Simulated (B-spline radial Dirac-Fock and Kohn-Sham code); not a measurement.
Calculated with a radial finite-basis atomic code, using Dirac-Fock (average of configuration) total-energy differences with a finite nucleus, the Breit interaction including its frequency dependence, and self-energy and vacuum-polarisation corrections. Correlation energy is missing from these numbers.

Q: An atom or ion in its tabulated ground configuration has these computed binding energies (the last is its least bound level). Which is it?

```
level  binding energy (eV)
    K             132873.2
   L1              32831.9
 L2,3              29372.8
```

A: Pu⁸⁷⁺: Z = 94 with 7 electrons, [He] 2s2 2p3. The hydrogen-like estimate √(E/Ry) = 98.8 for the K level lies 4.8 above Z (screening lowers it, relativity raises it); the outermost level, at 29372.8 eV, points to the charge.

Q: Identify the element and charge state from the binding energies below (tabulated ground configuration; the least bound level is included).

| level | binding energy (eV) |
| --- | --- |
| K | 34482.1 |
| L1 | 8046.5 |
| L2,3 | 7715.8 |

A: Sb⁴⁵⁺: Z = 51 with 6 electrons, [He] 2s2 2p2. The hydrogen-like estimate √(E/Ry) = 50.3 for the K level lies 0.7 below Z (screening lowers it, relativity raises it); the outermost level, at 7715.8 eV, points to the charge.

Q: Identify the element and charge state from the binding energies below (tabulated ground configuration; the least bound level is included).

```
level  binding energy (eV)
   3s               9075.2
3p1/2               8624.0
3p3/2               7007.0
3d3/2               6319.6
3d5/2               6019.3
4d3/2               2284.4
5p3/2               1274.9
```

A: Lr³⁵⁺: Z = 103 with 68 electrons, [Xe] 4f14.

Q: Identify the element and charge state from the binding energies below (tabulated ground configuration; the least bound level is included).

```
level  binding energy (eV)
    K              28676.0
   L1               4961.3
   L2               4660.0
   L3               4450.9
   M2               1367.6
   M3               1326.7
 M4,5               1116.6
```

A: In²²⁺: Z = 49 with 27 electrons, [Ar] 3d9. The hydrogen-like estimate √(E/Ry) = 45.9 for the K level lies 3.1 below Z (screening lowers it, relativity raises it); the outermost level, at 1116.6 eV, points to the charge.
